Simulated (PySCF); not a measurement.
CH8FN3Si, SMILES N[Si](CF)(N)N.

Coordinates come from a B3LYP-D3(BJ)/def2-SVP optimisation. This is a generated structure with no PubChem entry under its InChIKey; it may be hypothetical. One conformer was computed; it need not be the lowest.

Two levels are set side by side: PBE/def2-TZVP (PySCF) and HF/def2-TZVP (PySCF). Same geometry, gas phase. Differences are taken from unrounded values.

```json
[
 {"quantity": "orbital gap (eV)", "HF": "14.08"},
 {"quantity": "highest occupied level (eV)", "HF": "-10.75"},
 {"quantity": "lowest empty level (eV)", "HF": "3.33"},
 {"quantity": "dipole moment (D)", "HF": "1.71"},
 {"quantity": "mean polarisability (bohr³)", "HF": "53.8"}
]
```

Q: What does PBE give, and how far is it from HF? (Estimate from the structure and the level; the computed values follow.)

A: 
```json
[
 {"quantity": "orbital gap (eV)", "PBE": "5.64", "PBE minus HF": "-8.45"},
 {"quantity": "highest occupied level (eV)", "PBE": "-5.66", "PBE minus HF": "5.09"},
 {"quantity": "lowest empty level (eV)", "PBE": "-0.02", "PBE minus HF": "-3.35"},
 {"quantity": "dipole moment (D)", "PBE": "1.51", "PBE minus HF": "-0.20"},
 {"quantity": "mean polarisability (bohr³)", "PBE": "62.5", "PBE minus HF": "8.7"}
]
```

PBE's occupied levels lie high since its potential decays too fast outside the molecule; exact exchange lowers them and widens the gap. PBE's more diffuse valence density responds more strongly to a field. Differences between two approximate levels are no errors against the true value.

Rough cost on one machine, each run with all the roots and properties that it gave: HF against PBE about 1/3.
